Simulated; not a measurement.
Ti+, configuration [Ar] 3d2 4s1 (the NIST ground configuration). Method: scalar-relativistic Kohn-Sham, PBE, spin-polarised, spherical densities, finite nucleus; open shells are filled with parallel spins first; Fermi nuclear charge, rms radius 3.5921 fm; computed with a radial shooting solver on a logarithmic mesh with Libxc functionals.

Unscreened Slater integrals over Kohn-Sham orbitals (eV). They are taken over the spin-up orbitals. Empty in this configuration: 4p.

| integral | value |
|---|---|
| F0(4s,4s) | 7.8304 |
| F0(4s,3d) | 9.5983 |
| G2(4s,3d) | 1.6546 |
| F0(4s,3p) | 10.005 |
| G1(4s,3p) | 0.67703 |
| F0(4s,3s) | 10.073 |
| G0(4s,3s) | 0.46989 |
| F0(4s,4p) | 6.9744 |
| G1(4s,4p) | 4.5146 |
| F0(3d,3d) | 16.787 |
| F2(3d,3d) | 7.5727 |
| F4(3d,3d) | 4.6746 |
| F0(3d,3p) | 19.215 |
| F2(3d,3p) | 8.8511 |
| G1(3d,3p) | 11.023 |
| G3(3d,3p) | 6.5857 |
| F0(3d,3s) | 19.776 |
| G2(3d,3s) | 8.2449 |
| F0(3d,4p) | 8.0603 |
| F2(3d,4p) | 2.1022 |
| G1(3d,4p) | 1.1216 |
| G3(3d,4p) | 0.87747 |
| F0(3p,3p) | 22.647 |
| F2(3p,3p) | 11.347 |
| F0(3p,3s) | 23.444 |
| G1(3p,3s) | 15.562 |
| F0(3p,4p) | 8.3157 |
| F2(3p,4p) | 1.5203 |
| G0(3p,4p) | 0.38756 |
| G2(3p,4p) | 0.44499 |
| F0(3s,3s) | 24.333 |
| F0(3s,4p) | 8.3613 |
| G1(3s,4p) | 0.46803 |
| F0(4p,4p) | 6.3774 |
| F2(4p,4p) | 3.3769 |

Derived for the open shells (J is the average intra-shell exchange parameter used in DFT+U). 3d: Racah B = F2/49 - 5 F4/441 = 0.1015 eV, C = 35 F4/441 = 0.3710 eV, C/B = 3.65, F4/F2 = 0.617, J = (F2 + F4)/14 = 0.8748 eV.

Cost: the calculation behind this took 0.24 s of wall time on one thread of Arm Neoverse N1. The host was shared with other jobs, which can slow a run.
